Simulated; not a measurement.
Reactions of `CC[SiH2]F`.

Program: an electronic-structure code. Geometries: PBE0-D4/def2-TZVP. ΔE: electronic, gas phase. CCSD(T)/CBS adds triple-zeta CCSD(T) − MP2 to the extrapolated MP2 energy (def2 sets, frozen cores). Small cases extrapolate CCSD(T) itself. DFT in def2-TZVPP. Elements past krypton have def2 core potentials. For Se, Te outer-core shells are correlated without core-valence functions, which leaves a few kJ/mol of doubt a bond. Scalar relativity is left out up to krypton. Each species was taken in one conformer, which may not be the lowest.

```json
{"reaction": "`CC[SiH2]F` + H₂Se → `CC[SiH2][SeH]` + H–F", "r2SCAN-D4 (kJ/mol)": "72", "CCSD(T)/CBS(def2) (kJ/mol)": "66"}
{"reaction": "`CC[SiH2]F` + NH₃ → `CC[SiH2]N` + H–F", "r2SCAN-D4 (kJ/mol)": "95", "CCSD(T)/CBS(def2) (kJ/mol)": "90"}
{"reaction": "`CC[SiH2]F` + H₂Te → `CC[TeH]` + `F[SiH3]`", "r2SCAN-D4 (kJ/mol)": "42", "CCSD(T)/CBS(def2) (kJ/mol)": "32"}
{"reaction": "`CC[SiH2]F` + `NBO` → `NBOC[SiH2]F` + CH₄", "r2SCAN-D4 (kJ/mol)": "56", "CCSD(T)/CBS(def2) (kJ/mol)": "58"}
{"reaction": "`CC[SiH2]F` + CH₃OH → `CO[SiH2]F` + `CC`", "r2SCAN-D4 (kJ/mol)": "-117", "CCSD(T)/CBS(def2) (kJ/mol)": "-116"}
{"reaction": "`CC[SiH2]F` → `CC[Si]F` + H₂", "r2SCAN-D4 (kJ/mol)": "227", "CCSD(T)/CBS(def2) (kJ/mol)": "216"}
{"reaction": "`CC[SiH2]F` + `OBS` → `F[SiH2]OBS` + `CC`", "r2SCAN-D4 (kJ/mol)": "-109", "CCSD(T)/CBS(def2) (kJ/mol)": "-111"}
{"reaction": "`CC[SiH2]F` + `B[Se][SiH2]C` → `CC[SiH2]C` + `B[Se][SiH2]F`", "r2SCAN-D4 (kJ/mol)": "11", "CCSD(T)/CBS(def2) (kJ/mol)": "11"}
{"reaction": "`CC[SiH2]F` → `CC` + `F[SiH]`", "r2SCAN-D4 (kJ/mol)": "218", "CCSD(T)/CBS(def2) (kJ/mol)": "204"}
```

Largest T1 diagnostic: 0.015, for `F[SiH]`.

Extrapolated directly: `CC[SiH2]F` → `CC` + `F[SiH]`.

Wall-clock times of runs on species here (2 to 14 atoms): PBE0-D4/def2-TZVPP single point (23 runs), 0.05 to 3.5 s each on 2 to 4 threads, plus one NVIDIA H100 GPU for one of the runs; PBE0-D4/def2-TZVP vibrational analysis (18 runs), 0.15 s to 2.2 min each on 2 to 4 threads, plus one NVIDIA H100 GPU for one of the runs. They ran on various AMD EPYC, Arm Neoverse and Intel Xeon processors (where recorded). Some hosts and some GPUs were shared, and the program was a development build.
